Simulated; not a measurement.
Question: All-electron atom: Po4+ in [Xe] 4f14 5d10 6s1.5 6p0.5 (fractional occupations, a model configuration). Method: scalar-relativistic Kohn-Sham, SOGGA, spin-polarised, spherical densities, finite nucleus; open shells are filled with parallel spins first (spin-orbit coupling, left out, can overturn this in heavy ions); Fermi nuclear charge, rms radius 5.5628 fm; computed with a radial shooting solver on a logarithmic mesh with Libxc functionals. Some entries of the table are withheld. Estimate them.

orbital,occ.,eigenvalue (Ry),<1/r> (bohr^-1)
1s up,1,-6851.622,105.1
1s down,1,-6851.619,105.1
2s up,1,-1239.266,24.72
2s down,1,-1239.265,24.72
2p up,3,-1058.172,21.54
2p down,3,-1058.171,21.54
3s up,1,-303.0943,9.158
3s down,1,-303.0928,9.158
3p up,3,-251.5094,8.239
3p down,3,-251.5078,8.239
3d up,5,-200.3462,7.718
3d down,5,-200.3449,7.718
4s up,1,-72.81823,3.957
4s down,1,-72.81594,3.957
4p up,3,-55.90924,3.545
4p down,3,-55.90669,3.545
4d up,5,-36.79065,3.193
4d down,5,-36.78774,3.193
4f up,7,-15.79806,2.815
4f down,7,-15.79489,2.815
5s up,1,-15.67672,1.694
5s down,1,-15.67070,1.694
5p up,3,-10.85213,1.456
5p down,3,-10.84390,1.457
5d up,5,-5.46409,1.131
5d down,5,-5.44110,1.136
6s up,1,(1),0.6870
6s down,0.5,(2),0.6900
6p up,0.5,(3),(4)
6p down,0,(5),(6)

Answer: 
(1) 6s up eigenvalue (Ry): -4.02888
(2) 6s down eigenvalue (Ry): -3.94901
(3) 6p up eigenvalue (Ry): -2.95202
(4) 6p up <1/r> (bohr^-1): 0.5662
(5) 6p down eigenvalue (Ry): -2.86817
(6) 6p down <1/r> (bohr^-1): 0.5649

Run time: the calculation behind this needed 0.31 s of wall time on one thread of Arm Neoverse V1. The host was shared with other jobs.
